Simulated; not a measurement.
Species: the thorium ion Th27+. Configuration: [Kr] 4d10 4f14 5s2 5p1.

Method: scalar-relativistic Kohn-Sham, LDA (Slater exchange, VWN5 correlation), spin-polarised, spherical densities, finite nucleus; open shells are filled with parallel spins first (spin-orbit coupling, left out, can overturn this in heavy ions); Fermi nuclear charge, rms radius 5.7848 fm; computed with a radial shooting solver on a logarithmic mesh with Libxc functionals.

Energy parts (eV):
| part | energy |
|---|---|
| total | -710560.87 |
| kinetic | 828285.63 |
| electron-nucleus | -1746416.17 |
| Hartree | 218793.75 |
| exchange-correlation | -11224.08 |

Orbitals (lengths in bohr, moments of r in powers of bohr):
orbital  occ.  eigenvalue (eV)       <r^4>      <r^2>
1s up       1        -110560.7   2.206e-07  0.0002789
1s down     1        -110560.3   2.206e-07  0.0002789
2s up       1        -21091.53  0.00003050   0.004176
2s down     1        -21091.33  0.00003050   0.004176
2p up       3        -17789.50  0.00002711   0.003688
2p down     3        -17789.23  0.00002711   0.003688
3s up       1        -5807.127    0.001074    0.02670
3s down     1        -5806.907    0.001074    0.02670
3p up       3        -4883.962    0.001257    0.02836
3p down     3        -4883.723    0.001257    0.02836
3d up       5        -4053.937   0.0009646    0.02354
3d down     5        -4053.708   0.0009646    0.02354
4s up       1        -1963.332     0.02143     0.1226
4s down     1        -1962.954     0.02141     0.1226
4p up       3        -1658.441     0.02895     0.1414
4p down     3        -1658.009     0.02891     0.1413
4d up       5        -1342.323     0.03534     0.1525
4d down     5        -1341.823     0.03524     0.1523
4f up       7        -1004.817     0.03760     0.1480
4f down     7        -1004.279     0.03739     0.1477
5s up       1        -903.9326      0.2881     0.4612
5s down     1        -901.5091      0.2873     0.4604
5p up       1        -794.7729      0.3979     0.5409
5p down     0        -792.1296      0.3975     0.5404

The highest occupied level is 5p up at -794.77 eV. The density falls to 0.001 e/bohr^3 at r = 1.44 bohr. The electron density at the nucleus is 5.705e+06 e/bohr^3 (large components only). For comparison, the ionisation energy in NIST's Atomic Spectra Database is 870 eV (theoretical). In exact Kohn-Sham theory the highest level is minus the ionisation energy, but local and semilocal functionals leave it too shallow, through self-interaction and a potential that decays too fast; potentials with the right tail come closer.

The run behind this took 0.24 s (wall time) on one thread (processor not recorded).
